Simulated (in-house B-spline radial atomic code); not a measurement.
# RPA and G0W0 on BLYP: Bh7+

Configuration [Rn] 5f14, mean-field start BLYP. Computed with a B-spline radial code for spherical atoms: all electrons, scalar-relativistic (spin-free one-electron X2C), finite nucleus, each spin shell either full or empty, empty states to l = 9 with an (l + 1/2)⁻⁴ tail; G0W0 by contour deformation at full frequency.

Without the two-electron picture change, the correlation of inner shells comes somewhat too large for so heavy an element.

Command:
```bash
python run_gw.py task.json out
```
Settings (radii: box in bohr, nucleus in fm):
```
Z                        107
electrons                100
configuration            [Rn] 5f14
hamiltonian              x2c
method                   b88,lyp
lmax                     9
rms_radius               5.97332
spin_polarised           False
box_radius               8.41
intervals                65
```

Run time, properties included: 8.8 s on 1 thread of Arm Neoverse N1, on a shared host.

Energies (hartree):

```json
{"term": "mean-field total", "value": "-41556.20411"}
{"term": "Hartree-Fock functional on these orbitals", "value": "-41540.51990"}
{"term": "direct second order", "value": "-11.258"}
{"term": "second-order exchange", "value": "2.7002"}
{"term": "SOSEX correction", "value": "2.5549"}
```

What is the RPA correlation energy, and what remains with SOSEX?

RPA gives -9.9302 hartree (-2.7 eV per electron); RPA + SOSEX gives -7.3753, and the second-order doubles -8.5573 hartree (no singles). SOSEX takes back 26 % of the RPA value.

Quasi-particle levels (eV):

```json
{"level": "5f", "occupied": "yes", "mean field": "-121.90", "Σx - vxc": "-13.64", "Σc": "?", "QP weight": "?", "G0W0": "?"}
{"level": "6p", "occupied": "yes", "mean field": "-127.88", "Σx - vxc": "-9.41", "Σc": "-0.95", "QP weight": "0.967", "G0W0": "-138.25"}
{"level": "6d", "occupied": "no", "mean field": "-80.30", "Σx - vxc": "7.81", "Σc": "-1.84", "QP weight": "0.977", "G0W0": "-74.33"}
```

G0W0 = mean field + (Σx - vxc) + Σc, with Σc (partial-wave tail included) taken at the quasi-particle energy. Only the outer levels were computed. Levels of low weight are left out.

Where does G0W0 put 5f?

At -134.27 eV, with Σc = 1.27 eV and a quasi-particle weight of 0.952. The tabulated removal energy is 134 ± 2.1 eV (NIST, tabulated theory); the calculation leaves out spin-orbit coupling, Breit and QED terms, and what these don't explain is the method's own error.
